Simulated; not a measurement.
Reactions of CH₅ClOSSi (`O[SiH](S)CCl`).

Program: an electronic-structure code. Geometries: PBE0-D4/def2-TZVP. ΔE: electronic, gas phase. CBS: MP2 limit from def2 TZ/QZ plus the TZ coupled-cluster correction, frozen cores. This one scheme is used for every species, atoms too. DFT in def2-TZVPP. B3LYP here is the variant with VWN-RPA as its local correlation; programs differ in this. Open shells (•) are unrestricted, without spin–orbit coupling. Spin–orbit coupling would lower the free atoms: a little for C, Cl, O, S, Si. Elements past krypton have def2 core potentials. Bonds to Hf are less sure, by a few kJ/mol each and by 10 to 20 or more in all where they break to atoms, as the def2 sets lack core-valence functions. One conformer a species, not always the lowest.

```json
{"reaction": "`O[SiH](S)CCl` → `[CH2]` (triplet) + `O[SiH](S)Cl`", "B2PLYP (kcal/mol)": "70.2", "HF/CBS(def2) (kcal/mol)": "35.7", "PBE-D4 (kcal/mol)": "75.6", "B3LYP-D4 (kcal/mol)": "71.7", "CCSD(T)/CBS(def2) (kcal/mol)": "72.9"}
{"reaction": "`O[SiH](S)CCl` + H₂O → `O[SiH](O)CCl` + H₂S", "B2PLYP (kcal/mol)": "-11.8", "HF/CBS(def2) (kcal/mol)": "-15.7", "PBE-D4 (kcal/mol)": "-7.4", "B3LYP-D4 (kcal/mol)": "-10.6", "CCSD(T)/CBS(def2) (kcal/mol)": "-9.9"}
{"reaction": "`O[SiH](S)CCl` → C• + Cl• + 5 H• + O• + S• + Si•", "B2PLYP (kcal/mol)": "815.4", "HF/CBS(def2) (kcal/mol)": "596.0", "PBE-D4 (kcal/mol)": "841.0", "B3LYP-D4 (kcal/mol)": "823.9", "CCSD(T)/CBS(def2) (kcal/mol)": "832.0"}
{"reaction": "`O[SiH](S)CCl` + H₂ → `S[SiH2]CCl` + H₂O", "B2PLYP (kcal/mol)": "19.8", "HF/CBS(def2) (kcal/mol)": "17.6", "PBE-D4 (kcal/mol)": "19.1", "B3LYP-D4 (kcal/mol)": "20.6", "CCSD(T)/CBS(def2) (kcal/mol)": "19.7"}
{"reaction": "`O[SiH](S)CCl` → `C[Si](O)(S)Cl`", "B2PLYP (kcal/mol)": "-45.2", "HF/CBS(def2) (kcal/mol)": "-45.7", "PBE-D4 (kcal/mol)": "-44.1", "B3LYP-D4 (kcal/mol)": "-44.7", "CCSD(T)/CBS(def2) (kcal/mol)": "-45.2"}
{"reaction": "`O[SiH](S)CCl` + PH₃ → `O[SiH](P)S` + `CCl`", "B2PLYP (kcal/mol)": "-5.4", "HF/CBS(def2) (kcal/mol)": "-4.9", "PBE-D4 (kcal/mol)": "-7.0", "B3LYP-D4 (kcal/mol)": "-5.2", "CCSD(T)/CBS(def2) (kcal/mol)": "-5.2"}
{"reaction": "`O[SiH](S)CCl` + HCl → `S[SiH](Cl)CCl` + H₂O", "B2PLYP (kcal/mol)": "1.2", "HF/CBS(def2) (kcal/mol)": "2.5", "PBE-D4 (kcal/mol)": "-0.8", "B3LYP-D4 (kcal/mol)": "0.9", "CCSD(T)/CBS(def2) (kcal/mol)": "-0.2"}
{"reaction": "`O[SiH](S)CCl` + `[F][Hf]([F])([F])[SH]` → `O[SiH](F)CCl` + `[F][Hf]([F])([SH])[SH]`", "B2PLYP (kcal/mol)": "-0.9", "HF/CBS(def2) (kcal/mol)": "-3.6", "PBE-D4 (kcal/mol)": "2.4", "B3LYP-D4 (kcal/mol)": "0.4", "CCSD(T)/CBS(def2) (kcal/mol)": "-1.2"}
{"reaction": "`O[SiH](S)CCl` + CH₃OH → `CO[SiH](O)S` + `CCl`", "B2PLYP (kcal/mol)": "-28.0", "HF/CBS(def2) (kcal/mol)": "-31.8", "PBE-D4 (kcal/mol)": "-23.9", "B3LYP-D4 (kcal/mol)": "-27.0", "CCSD(T)/CBS(def2) (kcal/mol)": "-26.5"}
{"reaction": "`O[SiH](S)CCl` + H₂ → `O[SiH2]CCl` + H₂S", "B2PLYP (kcal/mol)": "10.4", "HF/CBS(def2) (kcal/mol)": "5.2", "PBE-D4 (kcal/mol)": "13.6", "B3LYP-D4 (kcal/mol)": "11.8", "CCSD(T)/CBS(def2) (kcal/mol)": "12.1"}
```

Largest T1 diagnostic: 0.016, for `[F][Hf]([F])([F])[SH]`.

Wall-clock times of runs on species here (2 to 11 atoms): PBE-D4/def2-TZVPP single point (20 runs), 0.1 to 3.8 s each; PBE0-D4/def2-TZVPP single point (20 runs), 0.05 to 4.7 s each; B3LYP-D4/def2-TZVPP single point (20 runs), 0.1 to 7 s each; PBE0-D4/def2-TZVP relaxation (20 runs), 0.15 s to 2.1 min each; PBE0-D4/def2-TZVP vibrational analysis (17 runs), 0.15 s to 3 min each; CCSD(T)/def2-TZVPP single point (20 runs), 0.1 s to 3.3 min each. They ran on 2 to 4 threads of various AMD EPYC, Arm Neoverse and Intel Xeon processors (where recorded). Some hosts were shared with other jobs. The program was a development build.
